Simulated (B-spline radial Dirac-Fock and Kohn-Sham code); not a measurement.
Method: relaxed Dirac-Fock hole states (ΔSCF) with Breit and QED corrections and a finite nucleus. Computed with a radial atomic solver. Free atoms and ions in their tabulated ground configurations, energies from the vacuum level.

Q: Order these levels by binding energy, lowest first.
A. Nb⁵⁺ 4p1/2
B. Hg³⁺ 4f7/2
C. Ac⁷⁺ 5d3/2
D. Mg⁵⁺ 2p
E. Fe³⁺ 3s
F. Ac⁷⁺ 5d5/2

A: A (103.3 eV), B (141.5 eV), E (149.9 eV), F (165.4 eV), C (171.7 eV), D (181.9 eV).
